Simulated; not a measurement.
Ca11+, configuration [He] 2s2 2p5.

Calculated with a radial shooting solver on a logarithmic mesh with Libxc functionals: scalar-relativistic Kohn-Sham, LDA (Slater exchange, Perdew-Zunger correlation), spin-polarised, spherical densities, point nucleus; open shells are filled with parallel spins first.

Energy parts (Ry):
total: -1239.98928
kinetic: 1248.92573
electron-nucleus: -2732.16695
Hartree: 295.30117
exchange-correlation: -52.04923

Orbitals (lengths in bohr, moments of r in powers of bohr; <r^-3> diverges for s and p1/2):
| orbital | occ. | eigenvalue (Ry) | <r^4> | <1/r> | <r^-3> |
|---|---|---|---|---|---|
| 1s up | 1 | -313.8877 | 0.0001626 | 19.71 | - |
| 1s down | 1 | -313.6458 | 0.0001622 | 19.72 | - |
| 2s up | 1 | -51.66601 | 0.03693 | 4.189 | - |
| 2s down | 1 | -51.31021 | 0.03739 | 4.175 | - |
| 2p up | 3 | -46.38575 | 0.02848 | 4.107 | 204.4 |
| 2p down | 2 | -45.96892 | 0.02900 | 4.095 | 203.1 |
| 3s up | 0 | -18.59841 | 1.281 | 1.601 | - |
| 3s down | 0 | -18.52485 | 1.298 | 1.595 | - |
| 3p up | 0 | -17.07201 | 1.322 | 1.546 | 43.56 |
| 3p down | 0 | -16.99120 | 1.345 | 1.540 | 43.27 |

The highest occupied level is 2p down at -625.44 eV. The density falls to 0.001 e/bohr^3 at r = 1.13 bohr. Summed over all electrons, <r^2> = 0.9081 bohr^2, which gives a Langevin (diamagnetic) susceptibility term of -0.719 x 10^-6 cm^3/mol. Spin moment in Bohr magnetons: 1. For comparison, the ionisation energy in NIST's Atomic Spectra Database is 658 eV (semi-empirical). In exact Kohn-Sham theory the highest level is minus the ionisation energy, but local and semilocal functionals leave it too shallow, through self-interaction and a potential that decays too fast; potentials with the right tail come closer.

The run behind this took 0.09 s on one thread (processor not recorded).
